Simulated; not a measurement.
`FC[SiH2]BS` + H₂Se → `SB[SiH2][SeH]` + `CF`  (ligand exchange at the Si–C bond)

Calculated with an electronic-structure code (gas phase, PBE0-D4/def2-TZVP geometries, no zero-point term in ΔE). CBS: MP2 limit from def2 TZ/QZ plus the TZ coupled-cluster correction, frozen cores. This one scheme is used for every species. Functionals use def2-TZVPP. B3LYP here is the variant with VWN-RPA as its local correlation; programs differ in this. For Se outer-core shells are correlated without core-valence functions, which leaves a few kJ/mol of doubt a bond. Scalar relativity is left out up to krypton. One conformer a species, not always the lowest.

```
         level  ΔE (kcal/mol)
         B3LYP          -19.4
CCSD/CBS(def2)          -21.3
```

**Question.** What does CCSD(T)/CBS give? (Estimate.)

**Answer.** The calculation gave: -21.4 kcal/mol. The listed levels differ from it by 2.0, 0.1 kcal/mol.

Largest T1 diagnostic among the species: 0.014.

The D4 term adds −0.9 kcal/mol with B3LYP and −0.5 kcal/mol with PBE0; it sums over pairs of atoms, weighted by their polarisabilities, and B3LYP, whose exchange is more repulsive, gets the larger term. From PBE to PBE0 (25 % exact exchange), in def2-TZVPP and without D4, ΔE moves by −1.0 kcal/mol.

CCSD(T)/CBS has its own doubt, a few kJ/mol and more with outer-core shells, so smaller differences from it don't rank the levels.

Wall-clock times of runs on species here (3 to 11 atoms): PBE0-D4/def2-TZVPP single point (4 runs), 0.55 to 4.3 s each; CCSD(T)/def2-TZVPP single point (4 runs), 1.4 s to 3.4 min each. They ran on 2 to 4 threads of various AMD EPYC, Arm Neoverse and Intel Xeon processors (where recorded). Some hosts were shared, and the program was a development build.
